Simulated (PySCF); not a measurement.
Intended: H3InO2, singlet, geometry from GFN2-xTB (such geometries of metal compounds can be far from the true shape) (core potentials on In), PySCF with B3LYP/def2-SVP, IEF-PCM(water).

Input for PySCF:
```python
from pyscf import gto, scf, dft, solvent

mol = gto.M(
    atom='''
In   -0.209173   -0.152981   -0.125160
H    -1.406263   -1.105774   -0.809616
O     0.140538    1.691294   -0.570121
H     0.877304    1.972784   -0.023284
O     1.074052   -0.668322    1.241416
H     1.061721   -1.554735    1.595385
''',
    basis='def2-svp',
    ecp={'In': 'def2-svp'},
    charge=0,
    spin=0,
    verbose=4,
)

mf = dft.RKS(mol)
mf.xc = 'b3lyp'
mf = mf.PCM()
mf.with_solvent.method = 'IEF-PCM'
mf.with_solvent.eps = 1.78
mf.kernel()
```

It wrote (shortened):

```
PySCF version 2.14.0

[INPUT] verbose = 4
[INPUT] num. atoms = 6
[INPUT] num. electrons = 40
[INPUT] charge = 0
[INPUT] spin (= nelec alpha-beta = 2S) = 0
[INPUT] symmetry False subgroup None
[INPUT] Mole.unit = angstrom
[INPUT] Symbol           X                Y                Z      unit          X                Y                Z       unit  Magmom
[...]
nuclear repulsion = 132.691464309291
number of shells = 31
number of NR pGTOs = 130
number of NR cGTOs = 69
basis = def2-svp
ecp = {'In': 'def2-svp'}

******** <class 'pyscf.solvent._attach_solvent.PCMRKS'> ********
method = PCMRKS
initial guess = minao
damping factor = 0
level_shift factor = 0
DIIS = <class 'pyscf.scf.diis.CDIIS'>
diis_start_cycle = 1
diis_space = 8
diis_damp = 0
SCF conv_tol = 1e-09
SCF conv_tol_grad = None
SCF max_cycles = 50
direct_scf = True
direct_scf_tol = 1e-13
XC library pyscf.dft.libxc version 7.1.2
    S. Lehtola, C. Steigemann, M. J. T. Oliveira, and M. A. L. Marques,  SoftwareX 7, 1–5 (2018)
XC functionals = b3lyp
    P. J. Stephens, F. J. Devlin, C. F. Chabalowski, and M. J. Frisch,  J. Phys. Chem. 98, 11623 (1994)
radial grids:
    Treutler-Ahlrichs [JCP 102, 346 (1995); DOI:10.1063/1.469408] (M4) radial grids

becke partition: Becke, JCP 88, 2547 (1988); DOI:10.1063/1.454033
pruning grids: <function nwchem_prune>
grids dens level: 3
symmetrized grids: False
atomic radii adjust function: <function treutler_atomic_radii_adjust>
small_rho_cutoff = 0
******** <class 'pyscf.solvent.pcm.PCM'> (In testing) ********

WARN: PCM is an experimental feature. It is still in testing.
Features and APIs may be changed in the future.

lebedev_order = 29 (302 grids per sphere)
eps = 1.78
frozen = False
Set gradient conv threshold to 3.16228e-05
Initial guess from minao.
tot grids = 79464
PCM E_diel = -0.0885584382014738
Solvent Energy = -0.0885584382014738
init E= -321.389794033456
[...]
PCM E_diel = -0.0133222011317804
Solvent Energy = -0.0133222011317804
cycle= 1 E= -341.633019381473  delta_E= -20.2  |g|= 1.88  |ddm|= 12.2
[...]
PCM E_diel = -0.00804334908353436
Solvent Energy = -0.00804334908353436
cycle= 2 E= -341.392180529805  delta_E= 0.241  |g|=  2.2  |ddm|= 4.82
[...]
PCM E_diel = -0.00793181111620968
Solvent Energy = -0.00793181111620968
cycle= 3 E= -342.273311862309  delta_E= -0.881  |g|= 0.554  |ddm|= 2.36
[...]
PCM E_diel = -0.0046056928950298
Solvent Energy = -0.0046056928950298
cycle= 4 E= -342.330885751251  delta_E= -0.0576  |g|= 0.144  |ddm|= 0.524
[...]
PCM E_diel = -0.00501199172184405
Solvent Energy = -0.00501199172184405
cycle= 5 E= -342.33481382607  delta_E= -0.00393  |g|= 0.015  |ddm|= 0.144
[...]
PCM E_diel = -0.00506157286889449
Solvent Energy = -0.00506157286889449
cycle= 6 E= -342.334831891823  delta_E= -1.81e-05  |g|= 0.0123  |ddm|= 0.0189
[...]
PCM E_diel = -0.00504974878677456
Solvent Energy = -0.00504974878677456
cycle= 7 E= -342.334861807588  delta_E= -2.99e-05  |g|= 0.000947  |ddm|= 0.00942
[...]
PCM E_diel = -0.00505162367903534
Solvent Energy = -0.00505162367903534
cycle= 8 E= -342.33486201394  delta_E= -2.06e-07  |g|= 5.19e-05  |ddm|= 0.000995
[...]
PCM E_diel = -0.00505192390921711
Solvent Energy = -0.00505192390921711
cycle= 9 E= -342.334862015057  delta_E= -1.12e-09  |g|= 2.05e-05  |ddm|= 0.000125
[...]
PCM E_diel = -0.00505187253185611
Solvent Energy = -0.00505187253185611
cycle= 10 E= -342.334862015187  delta_E= -1.3e-10  |g|= 3.26e-06  |ddm|= 2.6e-05
[...]
PCM E_diel = -0.00505184376385112
Solvent Energy = -0.00505184376385112
Extra cycle  E= -342.334862015187  delta_E= 5.12e-13  |g|= 5.51e-06  |ddm|= 6.72e-06
converged SCF energy = -342.334862015187
```

Problem. Diagnose this run.

Solution. The optical dielectric constant of water was typed for the static one. The run ends without an error, but with the wrong result: -342.33486 Eh against -342.34465 Eh for the correct input (6.14 kcal/mol). Mend: 78.3553.
```diff
 mf.with_solvent.method = 'IEF-PCM'
-mf.with_solvent.eps = 1.78
+mf.with_solvent.eps = 78.3553
 mf.kernel()
```
